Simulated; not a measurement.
A set of 12 reactions (ligand exchange), with CCSD(T)/CBS values in kJ/mol:

```csv
reaction,ΔE
`B[O][AlH][CH3]` + H₂Te → `[CH3][AlH][TeH]` + `BO`,12.8
`P[O][SbH2]` + `CNC` → `CN(C)P` + `[OH][SbH2]`,5.2
`C[SiH](F)[SiH3]` + `[AsH3]` → `C[SiH]([SiH3])[AsH2]` + H–F,89.1
`F[SiH](F)N[SiH](Cl)Cl` + H₂S → `F[SiH](F)S` + `N[SiH](Cl)Cl`,19.8
`CBSCF` + `O[SiH](O)F` → `CBO[SiH](O)F` + `FCS`,-39.7
`F[Si@@H]1O[C@H]1[SiH3]` + `[OH][Ga]([F])[F]` → `[F][Ga]([F])[O][SiH3]` + `F[SiH]1CO1`,-95.7
`CC([SiH3])=S` + `N[SiH3]` → `[SiH3]N[SiH3]` + `CC=S`,-61.4
`[CH3][GaH][Cl]` + `BS` → `B[S][GaH][Cl]` + CH₄,-90.4
`BCB` + `COCN` → `BNCOC` + `BC`,-127.4
`C[Si](O)([SiH3])S` + `O[SiH](O)S` → `O[SiH](O)S[SiH3]` + `C[SiH](O)S`,-69.0
`C[SiH](O)O[SiH3]` + `[AlH2][O]CS` → `[AlH2][O]CS[SiH3]` + `C[SiH](O)O`,47.0
`[SiH3]OBS` + `OC(F)[SiH3]` → `FC([SiH3])O[SiH3]` + `OBS`,2.0
```

Program: an electronic-structure code. Geometries: PBE0-D4/def2-TZVP. ΔE: electronic, gas phase. CCSD(T)/CBS adds triple-zeta CCSD(T) − MP2 to the extrapolated MP2 energy (def2 sets, frozen cores). This one scheme is used for every species. Functionals use def2-TZVPP. Elements past krypton have def2 core potentials. For As, Ga, Sb, Te outer-core shells are correlated without core-valence functions, which leaves a few kJ/mol of doubt a bond. Scalar relativity is left out up to krypton. Each species was taken in one conformer, which may not be the lowest. Close contacts that the SMILES don't draw, and that count in the energies: S···Al 2.54 Å in `[AlH2][O]CS`; S···Al 2.50 Å in `[AlH2][O]CS[SiH3]`.

(1) Give the mean, mean absolute and largest difference (level minus CCSD(T)/CBS, kJ/mol) for: PBE-D4, r2SCAN-D4, PBE0-D4, ωB97X-V, ωB97M-V, r2SCAN, PBE0, HF/def2-TZVPP, SCS-MP2/def2-TZVPP, CCSD/def2-TZVPP, CCSD(T)/def2-TZVPP, HF/def2-QZVPP, MP2/def2-QZVPP, MP2/CBS(def2). (Best estimate.)

The largest T1 diagnostic in the set is 0.016, for `CC=S` (customary mark 0.02).

CCSD(T)/CBS is a level of theory with its own doubt, and the functionals carry their triple-zeta basis error, so these figures describe this set and don't rank the functionals.

Results:

(1) The calculation gave: 
```json
{"level": "PBE-D4", "mean": "0.0", "mean absolute": "8.3", "largest": "17.0"}
{"level": "r2SCAN-D4", "mean": "0.6", "mean absolute": "2.9", "largest": "6.7"}
{"level": "PBE0-D4", "mean": "-1.0", "mean absolute": "5.3", "largest": "-9.5"}
{"level": "ωB97X-V", "mean": "1.4", "mean absolute": "3.0", "largest": "11.4"}
{"level": "ωB97M-V", "mean": "0.8", "mean absolute": "2.6", "largest": "9.8"}
{"level": "r2SCAN", "mean": "0.7", "mean absolute": "3.1", "largest": "8.9"}
{"level": "PBE0", "mean": "-0.5", "mean absolute": "4.2", "largest": "-12.6"}
{"level": "HF/def2-TZVPP", "mean": "1.4", "mean absolute": "15.3", "largest": "37.4"}
{"level": "SCS-MP2/def2-TZVPP", "mean": "-0.2", "mean absolute": "4.3", "largest": "8.1"}
{"level": "CCSD/def2-TZVPP", "mean": "1.1", "mean absolute": "4.3", "largest": "8.5"}
{"level": "CCSD(T)/def2-TZVPP", "mean": "0.6", "mean absolute": "2.1", "largest": "4.2"}
{"level": "HF/def2-QZVPP", "mean": "1.9", "mean absolute": "16.5", "largest": "40.1"}
{"level": "MP2/def2-QZVPP", "mean": "-2.0", "mean absolute": "2.6", "largest": "-8.5"}
{"level": "MP2/CBS(def2)", "mean": "-2.4", "mean absolute": "3.4", "largest": "-9.2"}
```

Wall times of runs on species here (2 to 13 atoms): PBE-D4/def2-TZVPP single point (48 runs), 0.2 to 6 s each on 2 to 4 threads, plus one NVIDIA H100 GPU for 2 of the runs; r2SCAN-D4/def2-TZVPP single point (48 runs), 0.45 to 8 s each on 2 to 4 threads, plus one NVIDIA H100 GPU for 2 of the runs; wB97X-V/def2-TZVPP single point (48 runs), 0.4 to 14 s each on 2 to 4 threads, plus one NVIDIA H100 GPU for 2 of the runs; CCSD(T)/def2-QZVPP single point (12 runs), 0.75 s to 2.5 min each on 2 to 4 threads, plus one NVIDIA H100 GPU for 4 of the runs; PBE0-D4/def2-TZVP relaxation (48 runs), 0.6 s to 1.7 min each on 2 to 4 threads, plus one NVIDIA H100 GPU for 2 of the runs; PBE0-D4/def2-TZVP vibrational analysis (38 runs), 1.2 s to 3.9 min each on 2 to 4 threads. They ran on various AMD EPYC, Arm Neoverse and Intel Xeon processors (where recorded). Some hosts and some GPUs were shared with other jobs. The program was a development build.
